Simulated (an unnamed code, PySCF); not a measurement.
Noncovalent pair: H2O (SMILES O) (first 3 atoms) with C3H6O (SMILES CC(C)=O); geometry from B3LYP-D3(BJ)/def2-TZVP, rigid monomers moved along the line of their centres of mass till H2···O7 is 2.17 Å.
(charge 0, multiplicity 1):
```xyz
13

O     -0.71713     0.58541     0.45083
H     -0.62532    -0.06652     1.16800
H     -0.58809     0.09518    -0.36622
C      0.39093     1.21499     3.81164
C      0.23006    -0.27431     3.98000
C      0.58758    -0.85131     5.32683
O     -0.17374    -0.98736     3.08275
H      1.33590     1.55206     4.24228
H      0.32328     1.49831     2.76384
H     -0.40707     1.71585     4.36815
H      0.28388    -1.89370     5.38498
H      1.66908    -0.77967     5.47254
H      0.12158    -0.27502     6.12902
```

Monomers are frozen at their geometry in the pair; levels with a basis set take the counterpoise correction. Rows marked so take none.

Rows in 6-31G*, STO-3G carry no dispersion term and start afresh at each structure (6-31G* with six Cartesian d functions).

The values were computed with the unnamed code (Gaussian orbitals); PySCF for 6-31G* rows, STO-3G rows. Each number belongs to the level named beside it.

Problem. One of these levels gives -218.6 meV for the interaction energy. Which one is it?
A. HF/STO-3G (no counterpoise)
B. HF/6-31G*
C. BP86/6-31G* (no counterpoise)
D. r2SCAN/def2-TZVPPD

Solution. B, HF/6-31G*. The others give -144.1 (HF/STO-3G (no counterpoise)), -299.7 (BP86/6-31G* (no counterpoise)), -264.4 (r2SCAN/def2-TZVPPD)

The unnamed code is a program for electronic structure.
